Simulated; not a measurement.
The numbers below are computed, except where a source is named.
Species: Rf V. Configuration: [Rn] 5f13 6d1 (not the ground configuration). Level of theory: scalar-relativistic Kohn-Sham, PBE, spin-polarised, spherical densities, finite nucleus; open shells are filled with parallel spins first (spin-orbit coupling, left out, can overturn this in heavy ions); Fermi nuclear charge, rms radius 5.95 fm (estimated from 0.836 A^(1/3) + 0.57 fm) (a radial shooting solver on a logarithmic mesh with Libxc functionals).

Normalised radial functions P(r) = r R(r), r in bohr:

```
   r/bohr * 5f up (the largest magnitude, 1.12, reaches the edge; | marks zero)
0.0008791                             *
 0.001191                             *
 0.001615                             *
 0.002171                             *
 0.002942                             *
 0.003987                             *
 0.005361                             *
 0.007265                             *
 0.009847                             *
  0.01324                             *
  0.01794                             *
  0.02412                             *
  0.03269                             *
  0.04431                             |*
  0.05957                             | *
  0.08073                             |    *
   0.1094                             |        *
   0.1471                             |            *
   0.1994                             |              *
   0.2702                             |         *
   0.3633                          *  |
   0.4923           *                 |
   0.6672  *                          |
   0.8971   *                         |
    1.216           *                 |
    1.648                    *        |
    2.215                         *   |
    3.002                            *|
    4.069                             *
    5.471                             *
```

5f up: eigenvalue -62.401 eV, 1 radial node at r = 0.343 bohr, <r> = 0.911 bohr, 90 % of the charge inside 1.41 bohr.

Time and hardware: the run behind this needed 0.5 s of wall time on one thread (processor not recorded).
